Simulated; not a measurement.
Reactions of `N[SiH2][CH2][GeH3]`.

Computed with an electronic-structure code on PBE0-D4/def2-TZVP structures; ΔE is electronic, products minus reactants. CCSD(T)/CBS adds triple-zeta CCSD(T) − MP2 to the extrapolated MP2 energy (def2 sets, frozen cores). This one scheme is used for every species. DFT in def2-TZVPP. For Ga, Ge outer-core shells are correlated without core-valence functions, which leaves a few kJ/mol of doubt a bond. Scalar relativity is left out up to krypton. One conformer a species, not always the lowest.

```csv
reaction,ωB97X-V (kJ/mol),HF/CBS(def2) (kJ/mol)
`N[SiH2][CH2][GeH3]` → `[NH2][GeH2][CH2][SiH3]`,44,47
`N[SiH2][CH2][GeH3]` + `N[SiH](F)S` → `N[SiH2]S[SiH](N)F` + `[CH3][GeH3]`,-71,-65
`N[SiH2][CH2][GeH3]` + `ClCCl` → `N[SiH2]C(Cl)Cl` + `[CH3][GeH3]`,2,5
`N[SiH2][CH2][GeH3]` + `O[SiH3]` → `[SiH3][O][GeH3]` + `C[SiH2]N`,-47,-70
`N[SiH2][CH2][GeH3]` + `C[CH]1[CH2][GaH]1` → `[GeH3][CH]1[CH2][GaH]1` + `CC[SiH2]N`,-22,-32
`N[SiH2][CH2][GeH3]` → `C[N]([SiH3])[GeH3]`,64,56
`N[SiH2][CH2][GeH3]` + NH₃ → `N[CH2][GeH3]` + `N[SiH3]`,97,88
`N[SiH2][CH2][GeH3]` + `[NH2][GeH2][OH]` → `N[SiH2][O][GeH2][NH2]` + `[CH3][GeH3]`,-130,-146
`N[SiH2][CH2][GeH3]` + `C#CBF` → `C#C[SiH2]N` + `FB[CH2][GeH3]`,-12,-16
`N[SiH2][CH2][GeH3]` → `N[CH2][GeH2][SiH3]`,121,134
```

Task: Give the CCSD(T)/CBS values in the same order. (Best estimate.)

Result: the program gave: 45, -69, 2, -41, -42, 70, 106, -127, -12, 127 kJ/mol.

Largest T1 diagnostic: 0.016, for `[GeH3][CH]1[CH2][GaH]1`.

Wall-clock times of runs on species here (4 to 13 atoms): PBE0-D4/def2-TZVPP single point (23 runs), 0.46 to 20 s each on 2 to 4 threads, plus one NVIDIA H100 GPU for 2 of the runs; PBE0-D4/def2-TZVP vibrational analysis (16 runs), 7.5 s to 9.5 min each on 2 to 4 threads. They ran on various AMD EPYC, Arm Neoverse and Intel Xeon processors (where recorded). Some hosts and some GPUs were shared, and the program was a development build.
